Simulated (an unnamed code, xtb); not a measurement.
One start relaxed at several levels (xtb for GFN2-xTB, else the unnamed code in def2-TZVP with def2 ECPs; the unnamed code runs unrestricted): WF4(OH), start shape: trigonal bipyramidal, trans F/O.

```xyz
7

W     -0.1096    -0.2488    -0.2778
F      1.4577    -1.2036    -0.0731
F     -1.6633    -0.6756     0.8240
F     -0.2123     1.1827    -1.5917
F     -0.6759    -1.4491    -1.5411
O      0.4450     0.9269     0.9598
H      0.7584     1.4674     1.6999
```
Charge 0, spin multiplicity 2.

Bonds are judged by distance (1.2 times the sum of covalent radii, 1.32 for bridging hydrogen, 1.5 where pieces are held stiffly; atoms across a flat four-ring of two O, N, S or halogen bridges, and doubly bridged s-block atoms, are not joined).

The multiplicity alone is fixed; the levels may sit in different spatial states.

| level | first stationary point | lowering from it (kcal/mol) | final structure | point group | F–W bonds (Å) | O–W bonds (Å) | O–H bonds (Å) | lowest mode (cm⁻¹) | rough cost (core-s, shared machine) |
|---|---|---|---|---|---|---|---|---|---|
| GFN2-xTB | very flat minimum (lowest mode 17 cm⁻¹; its symmetry is not resolved) | 0.0 | same bonds, five-coordinate with largest angles of 173° and 141°, trans F/O | Cs | 1.828 to 1.951 | 1.793 | 0.968 | 17 | - |
| PBE | minimum | 0.0 | same bonds, trigonal bipyramidal, trans F/O | Cs | 1.845 to 1.923 | 1.919 | 0.978 | 92 | 300 |
| PBE0 | minimum | 0.0 | same bonds, trigonal bipyramidal, trans F/O | Cs | ? | ? | ? | 84 | 600 |

Estimate the withheld PBE0 entries.


- PBE0, F–W bonds (Å): 1.825 to 1.902
- PBE0, O–W bonds (Å): 1.898
- PBE0, O–H bonds (Å): 0.964

Spin–orbit coupling is left out, which matters for heavy atoms. The multiplicity was held at 2; other spin states were not compared, and one may lie lower.
GFN2-xTB: This xTB method has no spin polarisation; the multiplicity only sets the occupations.
PBE: Another start of this set ends 7.65 kcal/mol lower at this level (distorted trigonal bipyramidal, trans F/F; that end against this one: O–W 1.87 against 1.92 Å; sorted bond angles differing by up to 66°, perhaps another electronic state; Cs).
PBE, PBE0: At the end point <S²> = 0.75.
PBE0: Another start of this set ends 7.63 kcal/mol lower at this level (distorted trigonal bipyramidal, trans F/F; that end against this one: O–W 1.85 against 1.90 Å; sorted bond angles differing by up to 66°, perhaps another electronic state; Cs).
